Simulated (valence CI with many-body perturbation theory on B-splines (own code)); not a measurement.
Results of a calculation; reference values are marked as such.
## Ladder of approximations for Cn70+

Method: valence CI with perturbative core correlation (CI+MBPT): six valence electrons over a frozen Dirac-Fock core [Kr], a basis of 7 s, 7 p, 8 d, 6 f, 4 g, 1 h functions for each j, with the one-electron correlation potential Σ1 (screened to all orders), the two-electron term Σ2, the three-electron term Σ3, Breit, model QED; selected single and double excitations, second order for the rest, scaled by the run's own slope (own B-spline code, finite nucleus).

No measured spectrum was set against this ion. As an estimate, large intervals hold to a few tenths of a per cent, small ones and those within an open d or f shell to about a per cent. Among the levels kept, up to 480 cm⁻¹ of a level comes from second order outside the variational space, and about a tenth of that is noise between levels of different J, which matters for small intervals. The list stops below the first excitations out of the core. Only levels of the ground parity were solved; by the run's estimate the other parity begins above the list, which can be wrong where configurations are misplaced. The start configuration was taken from a lighter ion of the sequence.

Each rung adds one term. CI alone is the Dirac-Coulomb CI over the frozen core; QED comes last and gives the full result, which names the levels. Energies are above (4d3/2^4 4d5/2^2) J=4 on the same rung, in eV.

Levels are named by their leading jj configuration (3d3/2^4 stands for four electrons in 3d with j = 3/2), which in mixed levels can hold well under half, so a name can repeat and another be missing. Letters in brackets count levels of one name in rising energy.

```
                    Level  CI alone    + Σ1    + Σ2    + Σ3  + Breit    Full
    (4d3/2^4 4d5/2^2) J=2      5.37    5.37    5.43    5.26     5.58    5.58
    (4d3/2^4 4d5/2^2) J=0     19.18   19.18   19.58   19.23    19.91   19.91
(4d3/2^3 4d5/2^3) J=3 [a]    150.78  151.10  151.85  151.87   149.91  150.22
(4d3/2^3 4d5/2^3) J=4 [a]    151.28  151.60  152.20  152.22   150.06  150.37
(4d3/2^3 4d5/2^3) J=1 [a]    153.97  154.29  155.21  155.12   153.41  153.72
    (4d3/2^3 4d5/2^3) J=5    157.90  158.22  158.57  158.48   155.84  156.15
    (4d3/2^3 4d5/2^3) J=6    158.76  159.09  159.30  159.19   156.19  156.50
(4d3/2^3 4d5/2^3) J=2 [a]    162.11  162.43  163.08  162.77   160.76  161.07
(4d3/2^3 4d5/2^3) J=3 [b]    163.59  163.91  164.44  164.21   162.01  162.32
    (4d3/2^3 4d5/2^3) J=0    168.63  168.95  169.40  169.11   167.11  167.42
(4d3/2^3 4d5/2^3) J=1 [b]    172.91  173.23  173.77  173.41   171.80  172.10
(4d3/2^3 4d5/2^3) J=4 [b]    174.00  174.32  174.75  174.36   172.11  172.43
(4d3/2^3 4d5/2^3) J=3 [c]    174.29  174.62  175.04  174.65   172.67  172.97
(4d3/2^3 4d5/2^3) J=2 [b]    174.58  174.90  175.44  175.06   173.14  173.46
```

**Question.** How does the ionisation energy move along the ladder, and which term matters most?

**Answer.** CI alone 5230.8, + Σ1 5233.7, + Σ2 5238.8, + Σ3 5238.5, + Breit 5234.9, + QED 5234.8 eV. The largest step is Σ2, 5.0 eV.

Cost: the calculation behind this took 15 min of wall time on one thread of Intel Xeon at 2.3 GHz. The host was shared with other jobs, which can slow a run.
